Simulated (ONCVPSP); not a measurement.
**revPBE ONCV dataset for Pa, scalar-relativistic all-electron reference.**

protactinium (Pa), optimised norm-conserving Vanderbilt (ONCV), made with ONCVPSP 4.0.1 (revPBE, scalar-relativistic). Core [Xe] 4f14 5d10, reference 5f2 6s2 6p6 6d1 7s2. Waves: 6s+7s: rc 2.60 bohr, ncon 3, nbas 8, qcut 4.4 1/bohr, 3 projectors, debl 1.1 Ha; 6p: rc 2.55 bohr, ncon 4, nbas 7, qcut 4.7 1/bohr, 2 projectors, debl 1.6 Ha; 6d: rc 4.00 bohr, ncon 4, nbas 8, qcut 3.1 1/bohr, 2 projectors, debl 3.8 Ha; 5f: rc 1.25 bohr, ncon 4, nbas 8, qcut 9.7 1/bohr, 2 projectors, debl 1.5 Ha. Local part: polynomial inside 0.85 bohr (lpopt 5, dvloc0 1 Ha). Core correction: polynomial model core, fcfact 0.48.

Poles of the logarithmic derivatives, all-electron (AE) and pseudo (PS). s: poles at -1.6, 2.3 (AE) and -1.6, 2.3, 3.5 (PS) Ha. p: poles at -0.5, 3.7 (AE) and -0.5, 3.5 (PS) Ha. d: poles at 0.1, 1.5, 3.8 (AE) and 0.1, 3.2, 3.8 (PS) Ha. f: poles at 3.2 (AE) and 3.2 (PS) Ha. Test radii: s 2.64, p 2.59, d 4.06, f 1.27 bohr.

- Cutoffs needed: 48 Ha and 152 Ha (the cutoffs (Ha) at which the residual kinetic energy of the hardest occupied pseudo-wave falls to 1 and 0.1 mHa per electron)
- Ghost test: ghosts flagged at negative energy: s at -426.1 eV, p at -281.6 eV, d at -145.8 eV; GHOST(+) flagged for d at 89.8 eV, s at 94.4 eV; a true bound ghost makes a file unfit for plane-wave use
- Configuration tests: 1 of 4 tests not solved or not reliable
- rms error of d²Exc/dni dnj: 5.70 mHa without and 1.43 mHa with the model core

Run time: the ONCVPSP run behind this took 5.5 s on one thread (processor not recorded).
